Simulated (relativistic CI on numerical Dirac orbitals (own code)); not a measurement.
## Bh³⁺: what numerical and physical settings do to a radial Dirac CI calculation

Reference input:

```
atom Bh  Z=107  charge=3  electrons=104
nucleus A=270  rms_radius_fm=5.9733
hamiltonian dirac-coulomb  breit=on  qed=on  c_scale=1
orbitals kli  potential=per-configuration
slater_scale 1
correlation none
mixing on
grid step=0.0125 r_max=64.9
scf mixing=0.4 start=green max_iterations=150 tolerance=2e-08 node_fill=0.05
configurations
  [Rn] 5f14 6d4
end
```

Computed lowest total energy -41653.93642 Ha, first excitation 6176.9 cm⁻¹, 13 SCF steps. Runs with settings changed; * marks those that are bad on purpose (the QED terms keep the true α when c is scaled):

| Changed | Outcome | Lowest level | ΔE (Ha) | First excitation (cm⁻¹) | SCF steps | Message |
| --- | --- | --- | --- | --- | --- | --- |
| SCF tolerance 1e-05, node fill of the KLI weights 0.2 | converged | 6d⁴ ⁵D0 | -0.0319 | 6645.1 | 11 |  |
| speed of light × 1.25 | converged | 6d⁴ ⁵D0 | 2240 | 3312.7 | 12 |  |
| Slater scale 1.2 | converged | 6d⁴ ⁵D0 | -0.0141 | 5377.5 | 13 |  |
| Breit term off | converged | 6d⁴ ⁵D0 | -66.4 | 6474.2 | 13 |  |
| end of the grid at 5.19 bohr * | not converged |  |  |  | 13 | orbital 5f5/2 not found |
| SCF tolerance 0.05 * | converged | 6d⁴ ⁵D0 | 0.0475 | 5822.1 | 5 |  |

With so few configurations and no correlation, terms lie too far apart (by 10 to 50 % near neutrality), their order can be wrong, and levels of other configurations are missing.
